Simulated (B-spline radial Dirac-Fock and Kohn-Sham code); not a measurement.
Level of theory: Dirac-Fock (average of configuration) total-energy differences with a finite nucleus, the Breit interaction including its frequency dependence, and self-energy and vacuum-polarisation corrections; a B-spline atomic structure program. Free atoms and ions in their tabulated ground configurations, energies from the vacuum level.

**Question.** Order these levels by binding energy, lowest first.
A. Ga²⁺ 3p1/2
B. Mn²⁺ 3s
C. Ac⁺ 5p1/2
D. Hg⁶⁺ 5s
E. W²⁺ 4d5/2
F. Cr⁶⁺ 3p1/2

**Answer.** B (120.1 eV), A (140.0 eV), F (160.3 eV), D (221.7 eV), C (233.5 eV), E (272.8 eV).

Values without a named source are computed, but for edge energies of neutral atoms, which are taken from tables.
